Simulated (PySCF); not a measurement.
Run record: geometry optimisation, `[CH3][In]([CH3])([CH3])<-[SH2]` (In(H2S)Me3).

Method: PBE0-D3(BJ)/def2-SVP geometry optimisation, gas phase, def2 core potentials past Kr (PySCF 2.14.0). Start geometry: GFN2-xTB. A driver script takes a list of jobs; this job's settings line and coordinates (Å) are shown.

Input:
```
{"job": {"xc": "PBE0", "basis": "def2-SVP", "d3": "d3bj", "grid": 1, "maxiter": 30, "shake": 0.03, "kind": "geom"}, "charge": 0, "multiplicity": 1}
In     0.113540     0.013060    -0.403580
S      0.031220     0.092650     2.444880
H     -1.305210    -0.199770     2.368480
H      0.499500    -1.167820     2.412430
C      2.261400     0.091190    -0.669240
H      2.526510     0.292530    -1.687730
H      2.751590    -0.830970    -0.312220
H      2.732450     0.943420    -0.062140
C     -1.034410     2.047620    -0.543470
H     -1.026010     2.361040    -1.608370
H     -0.548590     2.775000     0.029890
H     -2.048800     1.962140    -0.255690
C     -1.150390    -1.830990    -0.432000
H     -2.073870    -1.777700     0.135050
H     -0.493370    -2.691320     0.058980
H     -1.269910    -2.114010    -1.408850
```

Output:
```
step   0  E = -708.72448942  max force = 0.072925
step   1  E = -708.74496059  max force = 0.011101
step   2  E = -708.74636673  max force = 0.005406
step   3  E = -708.74682625  max force = 0.001748
step   4  E = -708.74690591  max force = 0.000885
step   5  E = -708.74695392  max force = 0.000621
step   6  E = -708.74698392  max force = 0.000564
step   7  E = -708.74700295  max force = 0.000259
step   8  E = -708.74701230  max force = 0.000244
optimisation converged
```

Energies in Eh; «max force» is the largest Cartesian gradient component in Eh/bohr.

Give the first gradient maximum in eV/Å.

With 1 Eh/bohr = 51.422 eV/Å, 3.750 eV/Å.

How much energy does the optimisation release, in kJ/mol?

E(step 0) − E(last step) = 0.022523 Eh, which is 59.1 kJ/mol.

In short: final energy -708.74701 Eh after 8 steps; dipole 2.50 D.

The run took 91 s wall on one thread of an Intel Xeon Platinum 8488C, no GPU (shared host), and the process peaked at 0.61 GiB of memory.
Labels such as C1 count atoms from 1, the log's own numbers from 0.
